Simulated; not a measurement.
Computed with an electronic-structure code on PBE0-D4/def2-TZVP structures; ΔE is electronic, products minus reactants. CBS: MP2 limit from def2 TZ/QZ plus the TZ coupled-cluster correction, frozen cores. DFT in def2-TZVPP. Each species was taken in one conformer, which may not be the lowest.

Consider the redistribution: `COB(N)O[SiH3]` + `FB(S)Cl` → `COB(S)O[SiH3]` + `NB(F)Cl`.

```csv
species,ωB97M-V energy (Eh)
`COB(N)O[SiH3]`,-562.63682
`FB(S)Cl`,-983.82273
`COB(S)O[SiH3]`,-905.44588
`NB(F)Cl`,-641.02228
```

Q: Work out ΔE.

A: ΔE = (-905.44588) + (-641.02228) − (-562.63682) − (-983.82273) = -0.00861 Eh = -5.4 kcal/mol. CCSD(T)/CBS gives -5.5 kcal/mol.

Largest T1 diagnostic among the species: 0.012.

Wall-clock times of runs on species here: PBE0-D4/def2-TZVP vibrational analysis (2 runs), 40 to 89 s each. They ran on 2 threads (processor not recorded). Development build of the program.
